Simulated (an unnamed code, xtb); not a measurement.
CH3OSbSi: which of two structures lies lower

We compare a, a triplet given by its coordinates, with b, `[CH2]1O[SiH]=[Sb]1`, a singlet. Both are isolated molecules in the gas phase, relaxed with PBE0-D3(BJ)/def2-SVP.

a (Å):

```xyz
7

C     1.1846   -1.3884   -1.4559
O     1.3883   -0.3594    1.3705
Sb   -1.9901   -1.3244    0.5767
Si    0.5226   -0.9335    0.2320
H     0.6651   -0.8087   -2.2360
H     2.2646   -1.1853   -1.5049
H     1.0013   -2.4558   -1.6599
```

Close contacts (Å): C1–Si4 1.87, O2–Si4 1.54, Sb3–Si4 2.57, C1–H5 1.10, C1–H6 1.10, C1–H7 1.10.

b (Å):

```xyz
7

C     1.5968   -0.8468   -0.4492
O     0.6495   -0.6518   -1.4966
Sb    0.6798   -2.4402    0.9160
Si   -0.5193   -1.7420   -1.0124
H     2.5526   -1.2045   -0.8606
H     1.7471    0.0896    0.1088
H    -1.6904   -1.7755   -1.9406
```

Problem. Which of the two would you expect CCSD(T)/def2-SVP + ΔMP2/def2-TZVPP electronic energies to favour?

Solution. Structure a; the calculation gives E(b) − E(a) = +55.6 kJ/mol.

Level by level:

```json
{"level": "PBE0-D3(BJ)/def2-SVP", "geometry": "PBE0-D3(BJ)/def2-SVP", "E(b) − E(a) (kJ/mol)": "+50.7", "departure from the last row (kJ/mol)": "−4.8", "job, with rough time for the two": "optimisation, 4.7 min"}
{"level": "HF/def2-SVP", "geometry": "PBE0-D3(BJ)/def2-SVP", "E(b) − E(a) (kJ/mol)": "+152.3", "departure from the last row (kJ/mol)": "+96.7", "job, with rough time for the two": "part of the CCSD(T) run"}
{"level": "MP2/def2-SVP", "geometry": "PBE0-D3(BJ)/def2-SVP", "E(b) − E(a) (kJ/mol)": "+81.3", "departure from the last row (kJ/mol)": "+25.8", "job, with rough time for the two": "part of the CCSD(T) run"}
{"level": "CCSD(T)/def2-SVP", "geometry": "PBE0-D3(BJ)/def2-SVP", "E(b) − E(a) (kJ/mol)": "+72.3", "departure from the last row (kJ/mol)": "+16.8", "job, with rough time for the two": "single point"}
{"level": "CCSD(T)/def2-SVP + ΔMP2/def2-TZVPP", "geometry": "PBE0-D3(BJ)/def2-SVP", "E(b) − E(a) (kJ/mol)": "+55.6", "departure from the last row (kJ/mol)": "", "job, with rough time for the two": "single point, 1.7 min"}
```

The levels shown agree on the order. The largest departure from CCSD(T)/def2-SVP + ΔMP2/def2-TZVPP is that of HF/def2-SVP, 96.7 kJ/mol. Levels run at GFN2-xTB geometries aren't shown. The last row adds to CCSD(T) the change of the MP2 difference between the two basis sets, here −16.8 kJ/mol, a large step that makes the value less sure. The triplet state of a needn't be its ground state.

With harmonic frequencies from PBE0-D3(BJ)/def2-SVP (ideal gas, rigid rotor, one conformer each, 298.15 K, 1 atm): on the last row, ΔE + ΔZPE = +54.2, ΔH = +50.9, ΔG = +63.4 kJ/mol.

Open shells are spin-unrestricted. The correlated steps freeze 11 core orbitals; the filled d shell of Sb is correlated, in a basis made for valence electrons. Atoms past krypton carry core potentials in the def2 sets and no spin–orbit term is included. ΔG holds the spin degeneracy. Programs: unnamed code; the last row on 1 thread of Arm Neoverse V1 on a shared host.

Cost: 13 timed runs behind this (inputs of 7 atoms), on one thread of Arm Neoverse V1. The machines were shared, and the unnamed code was a development build.
